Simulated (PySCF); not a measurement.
Precursor series Ta OH-CH3. Isolated molecules, 0 K electronic values unless said otherwise. One relaxed conformer stands for each flexible species; it need not be the lowest.

The charge on the central atom (Mulliken) from two functionals at the same geometries (TPSS-D3(BJ)/def2-SVP), both in PySCF: PBE-D3(BJ)/def2-TZVP and TPSSh-D3(BJ)/def2-TZVP. 

```tsv
species	PBE-D3(BJ)/def2-TZVP (e)	TPSSh-D3(BJ)/def2-TZVP (e)
0 of 5 OH replaced by CH3 ([Ta(OH)5])	1.32	1.56
2 of 5 OH replaced by CH3 ([Ta(OH)3(CH3)2])	1.17	1.38
3 of 5 OH replaced by CH3 ([Ta(OH)2(CH3)3])	1.14	1.30
4 of 5 OH replaced by CH3 ([Ta(OH)(CH3)4])	1.06	1.18
```

Over these rows, drawn at random from the members with no instability flagged (it was tested for open shells, ions and some series alone), PBE minus TPSSh-D3(BJ): mean -0.18 e, from -0.23 e to -0.12 e.
